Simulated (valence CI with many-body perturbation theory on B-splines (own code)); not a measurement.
**Th8+: what the settings do**

Calculated by valence CI with perturbative core correlation (CI+MBPT): four valence electrons over a frozen Dirac-Fock core [Xe] 4f14 5d10, a basis of 5 s, 5 p, 5 d, 5 f, 2 g functions for each j, with the one-electron correlation potential Σ1, the two-electron term Σ2, the three-electron term Σ3, Breit, model QED; selected CI, second order for the rest, scaled by the run's own slope (own B-spline code, finite nucleus).

No measured levels were compared; by estimate levels hold to about 250 cm⁻¹ or 0.2 % of their energy and the worst to 1 %, as in measured heavy ions of charge 2 to 7; those with d or f electrons hold less well.

The reference run has the lowest level (6s^2 6p1/2^2) J=0 and an ionisation energy of 119.127 eV. Its largest variational space holds 10000 state functions.

Levels are named by their leading jj configuration (3d3/2^4 stands for four electrons in 3d with j = 3/2), which in mixed levels can hold well under half, so a name can repeat and another be missing. Letters in brackets count levels of one name in rising energy.

Changed runs:
A. logarithmic knot step 0.27 → 0.4
B. highest l in the core sums 6 → 7; scale of Σ1 1 → 0.9
C. size limit of the variational space 10000 → 1500; scale of Σ1 1 → 0; scale of Σ2 1 → 0; three-electron term on → off; second order for the rest on → off
D. factor on the speed of light 1 → 0.9 (bad on purpose)

Excitation energies of the reference run in cm⁻¹, and shifts in cm⁻¹:

```csv
Level,Reference,A,B,C,D
(6s^2 6p1/2 6p3/2) J=1,73852,-17,-281,-3044,+30180
(6s^2 6p1/2 6p3/2) J=2,80711,-19,-283,-2130,+30259
(6s^2 6p3/2^2) J=2,159934,-37,-539,-5622,+58616
(5f5/2 6s^2 6p1/2) J=3,175990,-36,+133,+8645,+41081
(6s^2 6p3/2^2) J=0,178570,-39,-576,-5864,+60682
(5f7/2 6s^2 6p1/2) J=3,185776,-37,+42,+8020,+42379
(5f5/2 6s^2 6p1/2) J=2,186648,-36,+90,+8978,+44575
(5f7/2 6s^2 6p1/2) J=4,188420,-38,+37,+7576,+42857
(6s 6p1/2^2 6p3/2) J=2,219358,-80,-483,-8675,+40739
(6s 6p1/2^2 6p3/2) J=1,242124,-82,-512,-5210,+40070
(5f5/2 6s^2 6p3/2) J=3,256574,-55,-161,+4858,+71813
(5f7/2 6s^2 6p3/2) J=4 [a],261231,-56,-204,+4424,+72162
Ionisation energy (eV),119.127,-0.011,-0.217,-1.588,+3.449
```

Run times: 5 timed runs behind this needed 1.9 to 2.5 min of wall time each (median 2.4 min), on one thread of Arm Neoverse N1. The hosts were shared, so the times are rough.
